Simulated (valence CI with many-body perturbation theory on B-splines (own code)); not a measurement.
**Forbidden lines of Db32+**

Computed by configuration interaction combined with many-body perturbation theory (CI+MBPT): five valence electrons over a frozen Dirac-Fock core [Xe] 4f14, radial functions for each j: 7 s, 7 p, 8 d, 6 f, 4 g, 1 h, with the one-electron correlation potential Σ1 (screened to all orders), the two-electron term Σ2, the three-electron term Σ3, Breit, model QED; selected single and double excitations, second order for the rest (own B-spline code, finite nucleus).

No measured spectrum was set against this ion. As an estimate, large intervals hold to a few tenths of a per cent, small ones and those within an open d or f shell to about a per cent. Only levels of the ground parity were solved; by the run's estimate the other parity begins above the list, which can be wrong where configurations are misplaced.

Lines 51 to 100 of 120 in falling wavelength, among levels below 886260 cm⁻¹, chosen from the decays that carry over 1 % of a level's rate. Wavelengths and rates use the calculated energies. Electric multipoles are in the length gauge, E1 and E2 with the static RPA response of the core. S is in atomic units (e²a₀⁴ for E2 and M2, e²a₀⁶ for E3), for M1 in squared Bohr magnetons. Weak lines are less certain than strong ones. Lines between different terms over intervals too small for the method are left out, as are lines whose strength nearly cancels. The highest levels of a list are the least certain.

Levels are named by their leading jj configuration (3d3/2^4 stands for four electrons in 3d with j = 3/2), which in mixed levels can hold well under half, so a name can repeat and another be missing. Letters in brackets count levels of one name in rising energy.

| λ vac (nm) | Upper | Lower | Type | A (s⁻¹) | S (a.u.) |
| --- | --- | --- | --- | --- | --- |
| 48.34 | (5d3/2 5d5/2^4) J=5/2 [a] | (5d3/2^2 5d5/2^3) J=7/2 [a] | M1 | 8.50e+04 | 2.13e+00 |
| 48.32 | (5d3/2 5d5/2^4) J=9/2 | (5d3/2^2 5d5/2^3) J=7/2 [b] | M1 | 3.42e+04 | 1.43e+00 |
| 48.29 | (5d3/2^2 5d5/2^3) J=3/2 [b] | (5d3/2^3 5d5/2^2) J=1/2 | M1 | 1.24e+04 | 2.08e-01 |
| 48.24 | (5d3/2^3 5d5/2^2) J=3/2 [a] | (5d3/2^4 5d5/2) J=5/2 | M1 | 1.75e+05 | 2.91e+00 |
| 48.18 | (5d3/2^2 5d5/2^3) J=13/2 | (5d3/2^3 5d5/2^2) J=11/2 | M1 | 2.71e+04 | 1.57e+00 |
| 47.44 | (5d3/2 5d5/2^4) J=9/2 | (5d3/2^2 5d5/2^3) J=9/2 [b] | M1 | 1.07e+05 | 4.24e+00 |
| 47.30 | (5d3/2 5d5/2^4) J=3/2 [a] | (5d3/2^2 5d5/2^3) J=5/2 [b] | M1 | 5.03e+04 | 7.88e-01 |
| 47.16 | (5d3/2^2 5d5/2^3) J=7/2 [b] | (5d3/2^3 5d5/2^2) J=5/2 [b] | M1 | 3.48e+03 | 1.08e-01 |
| 47.11 | (5d3/2^2 5d5/2^3) J=3/2 [a] | (5d3/2^3 5d5/2^2) J=3/2 [a] | M1 | 1.60e+05 | 2.48e+00 |
| 46.95 | (5d3/2 5d5/2^4) J=3/2 [a] | (5d3/2^2 5d5/2^3) J=3/2 [a] | M1 | 1.81e+05 | 2.77e+00 |
| 46.90 | (5d3/2 5d5/2^4) J=5/2 [b] | (5d3/2^2 5d5/2^3) J=3/2 [b] | M1 | 6.18e+04 | 1.42e+00 |
| 46.76 | (5d3/2^2 5d5/2^3) J=5/2 [b] | (5d3/2^3 5d5/2^2) J=3/2 [a] | M1 | 2.69e+04 | 6.12e-01 |
| 46.61 | (5d3/2^2 5d5/2^3) J=5/2 [c] | (5d3/2^3 5d5/2^2) J=5/2 [b] | M1 | 6.25e+03 | 1.41e-01 |
| 46.44 | (5d3/2^2 5d5/2^3) J=3/2 [b] | (5d3/2^3 5d5/2^2) J=5/2 [b] | M1 | 4.84e+04 | 7.19e-01 |
| 46.33 | (5d3/2^2 5d5/2^3) J=9/2 [b] | (5d3/2^3 5d5/2^2) J=9/2 | M1 | 1.24e+05 | 4.56e+00 |
| 46.20 | (5d3/2 5d5/2^4) J=11/2 | (5d3/2^2 5d5/2^3) J=13/2 | M1 | 3.91e+04 | 1.71e+00 |
| 46.01 | (5d3/2^2 5d5/2^3) J=5/2 [b] | (5d3/2^3 5d5/2^2) J=7/2 [a] | M1 | 6.22e+04 | 1.35e+00 |
| 45.67 | (5d3/2 5d5/2^4) J=3/2 [a] | (5d3/2^2 5d5/2^3) J=1/2 [a] | M1 | 1.30e+05 | 1.84e+00 |
| 45.53 | (5d3/2^2 5d5/2^3) J=7/2 [b] | (5d3/2^3 5d5/2^2) J=9/2 | M1 | 3.72e+04 | 1.04e+00 |
| 45.36 | (5d3/2^3 5d5/2^2) J=9/2 | (5d3/2^4 5d5/2) J=5/2 | E2 | 2.01e+02 | 3.44e-02 |
| 45.34 | (5d3/2^2 5d5/2^3) J=1/2 [b] | (5d3/2^3 5d5/2^2) J=1/2 | M1 | 7.94e+04 | 5.49e-01 |
| 45.22 | (5d3/2 5d5/2^4) J=7/2 [a] | (5d3/2^2 5d5/2^3) J=9/2 [a] | M1 | 1.18e+05 | 3.22e+00 |
| 45.04 | (5d3/2^2 5d5/2^3) J=7/2 [a] | (5d3/2^3 5d5/2^2) J=5/2 [a] | M1 | 4.92e+04 | 1.33e+00 |
| 45.02 | (5d3/2^2 5d5/2^3) J=7/2 [c] | (5d3/2^3 5d5/2^2) J=7/2 [b] | M1 | 4.70e+04 | 1.27e+00 |
| 44.32 | (5d3/2^2 5d5/2^3) J=9/2 [b] | (5d3/2^3 5d5/2^2) J=11/2 | M1 | 4.00e+04 | 1.29e+00 |
| 43.96 | (5d3/2 5d5/2^4) J=5/2 [a] | (5d3/2^2 5d5/2^3) J=5/2 [a] | M1 | 3.99e+05 | 7.53e+00 |
| 43.85 | (5d3/2^3 5d5/2^2) J=5/2 [b] | (5d3/2^4 5d5/2) J=5/2 | M1 | 2.43e+03 | 4.55e-02 |
| 43.85 | (5d3/2^3 5d5/2^2) J=5/2 [b] | (5d3/2^4 5d5/2) J=5/2 | E2 | 9.02e+02 | 7.83e-02 |
| 43.81 | (5d3/2 5d5/2^4) J=11/2 | (5d3/2^2 5d5/2^3) J=9/2 [a] | M1 | 5.13e+04 | 1.92e+00 |
| 43.77 | (5d3/2 5d5/2^4) J=7/2 [a] | (5d3/2^2 5d5/2^3) J=7/2 [a] | M1 | 1.02e+05 | 2.53e+00 |
| 43.37 | (5d3/2^2 5d5/2^3) J=3/2 [c] | (5d3/2^3 5d5/2^2) J=3/2 [b] | M1 | 3.00e+04 | 3.63e-01 |
| 43.28 | (5d3/2 5d5/2^4) J=11/2 | (5d3/2^2 5d5/2^3) J=11/2 | M1 | 1.63e+05 | 5.88e+00 |
| 43.15 | (5d3/2^2 5d5/2^3) J=7/2 [c] | (5d3/2^3 5d5/2^2) J=5/2 [b] | M1 | 2.12e+04 | 5.06e-01 |
| 43.01 | (5d3/2^2 5d5/2^3) J=9/2 [b] | (5d3/2^3 5d5/2^2) J=7/2 [a] | M1 | 3.45e+04 | 1.02e+00 |
| 42.50 | (5d3/2^2 5d5/2^3) J=5/2 [c] | (5d3/2^3 5d5/2^2) J=3/2 [a] | M1 | 3.44e+04 | 5.88e-01 |
| 42.47 | (5d3/2 5d5/2^4) J=5/2 [b] | (5d3/2^2 5d5/2^3) J=5/2 [b] | M1 | 8.25e+04 | 1.40e+00 |
| 42.36 | (5d3/2^2 5d5/2^3) J=3/2 [b] | (5d3/2^3 5d5/2^2) J=3/2 [a] | M1 | 2.45e+04 | 2.76e-01 |
| 42.32 | (5d3/2^2 5d5/2^3) J=7/2 [b] | (5d3/2^3 5d5/2^2) J=7/2 [a] | M1 | 2.41e+03 | 5.42e-02 |
| 42.32 | (5d3/2^3 5d5/2^2) J=1/2 | (5d3/2^4 5d5/2) J=5/2 | E2 | 5.71e+02 | 1.38e-02 |
| 42.19 | (5d3/2 5d5/2^4) J=5/2 [b] | (5d3/2^2 5d5/2^3) J=3/2 [a] | M1 | 2.62e+04 | 4.37e-01 |
| 42.07 | (5d3/2^3 5d5/2^2) J=7/2 [b] | (5d3/2^4 5d5/2) J=5/2 | M1 | 3.12e+03 | 6.90e-02 |
| 41.87 | (5d3/2^2 5d5/2^3) J=5/2 [c] | (5d3/2^3 5d5/2^2) J=7/2 [a] | M1 | 7.70e+04 | 1.26e+00 |
| 41.78 | (5d3/2^2 5d5/2^3) J=7/2 [c] | (5d3/2^3 5d5/2^2) J=9/2 | M1 | 4.56e+04 | 9.86e-01 |
| 41.56 | (5d3/2 5d5/2^4) J=9/2 | (5d3/2^2 5d5/2^3) J=9/2 [a] | M1 | 3.61e+03 | 9.60e-02 |
| 41.50 | (5d3/2^2 5d5/2^3) J=9/2 [c] | (5d3/2^3 5d5/2^2) J=7/2 [b] | M1 | 4.86e+04 | 1.29e+00 |
| 41.39 | (5d3/2^2 5d5/2^3) J=5/2 [d] | (5d3/2^3 5d5/2^2) J=3/2 [b] | M1 | 4.78e+04 | 7.55e-01 |
| 41.23 | (5d3/2^2 5d5/2^3) J=3/2 [a] | (5d3/2^3 5d5/2^2) J=5/2 [a] | M1 | 9.27e+04 | 9.64e-01 |
| 41.08 | (5d3/2 5d5/2^4) J=9/2 | (5d3/2^2 5d5/2^3) J=11/2 | M1 | 3.47e+04 | 8.90e-01 |
| 40.97 | (5d3/2^2 5d5/2^3) J=5/2 [b] | (5d3/2^3 5d5/2^2) J=5/2 [a] | M1 | 2.05e+03 | 3.14e-02 |
| 40.33 | (5d3/2 5d5/2^4) J=9/2 | (5d3/2^2 5d5/2^3) J=7/2 [a] | M1 | 5.11e+04 | 1.24e+00 |

The calculation behind this took 5.4 min on one thread of Arm Neoverse V1. The host was shared with other jobs, which can slow a run.
